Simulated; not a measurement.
Energy profile

The step: CH₇NSi ([CH3][NH][SiH3]) + CH₄ → CH₆Si ([CH3][SiH3]) + CH₅N ([CH3][NH2]); bonds formed: Si1–C8, N2–H7; bonds broken: Si1–N2, H7–C8 (atoms numbered as in the saddle structure below).

```
15
angstrom
Si -0.9850 -0.0508 0.8383
N -0.0513 -0.7544 -0.6169
C -0.2847 -0.1142 -1.9095
H -1.1984 1.4163 0.8241
H -2.3387 -0.5393 0.3466
H -0.8629 -0.7897 2.1179
H 0.8033 -0.3030 0.0412
C 1.2834 0.5440 1.2673
H -0.0986 -1.7673 -0.6734
H -1.3314 -0.1993 -2.2107
H -0.0345 0.9451 -1.8199
H 0.3487 -0.5545 -2.6808
H 2.0363 -0.1846 1.5976
H 0.9106 1.0233 2.1767
H 1.8034 1.3284 0.7015
```

Electronic energies by CCSD(T) at an estimated basis limit (MP2 extrapolated from triple and quadruple zeta, plus CCSD(T) − MP2 in triple zeta), on PBE0-D4/def2-TZVP structures; C2H11NSi, singlet; no counterpoise correction. Program: an electronic-structure code. Basis: def2-TZVPP and def2-QZVPP. Cores are frozen in the correlated methods. Extrapolation: Hartree–Fock as exp(−7.88 √X), correlation as X^−2.97.

Q: Give the profile in kcal/mol, counted from the separated reactants. (To be estimated.)

A: By the calculation:
| point | kcal/mol |
| --- | --- |
| separated: CH7NSi (linked as [CH3][NH][SiH3]; Si1, N2, C3, H4, H5, H6, H9, H10, H11, H12; singlet) + CH4 (H7, C8, H13, H14, H15; singlet) | 0.00 |
| start structure | -1.24 |
| saddle | 60.05 |
| end structure | 9.39 |
| separated: CH6Si (linked as [CH3][SiH3]; Si1, H4, H5, H6, C8, H13, H14, H15; singlet) + CH5N (linked as [CH3][NH2]; N2, C3, H7, H9, H10, H11, H12; singlet) | 12.28 |

No T1 diagnostic of these runs exceeds 0.011.

For scale, one of the runs: CCSD(T)/def2-TZVPP, 289 basis functions, launched by `dft run in.yaml --threads 8 --pin off --events-out ev --progress --plain --max-ram 19148MiB`. Hardware: 8 CPU threads of an Arm Neoverse V2, shared host. Wall time 93 s; peak host memory 9 GiB.
